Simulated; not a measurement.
F₂H₃OScSi (`[F][Sc]([F])[O][SiH3]`). The species carries charge 0 and has multiplicity 1.

| atom | x (Å) | y (Å) | z (Å) |
| --- | --- | --- | --- |
| F1 | -2.283 | 1.934 | -1.347 |
| Sc2 | -1.627 | 1.071 | 0.142 |
| F3 | -2.504 | 1.229 | 1.755 |
| O4 | -0.064 | 0.034 | 0.016 |
| Si5 | 1.299 | -0.858 | -0.111 |
| H6 | 1.216 | -1.752 | -1.297 |
| H7 | 1.486 | -1.694 | 1.105 |
| H8 | 2.478 | 0.036 | -0.263 |

Problem. List the harmonic frequencies (cm⁻¹, unscaled) at PBE0-D4/def2-TZVP. (Estimate.)

Solution. Computed: 7i, 49, 58, 135, 157, 176, 443, 667, 718, 729, 731, 952, 956, 981, 1045, 2215, 2215, 2218.

Wall time of a run on this molecule: PBE0-D4/def2-TZVP vibrational analysis, 1.9 min. It ran on 4 threads of Arm Neoverse V2. Shared host; development build.
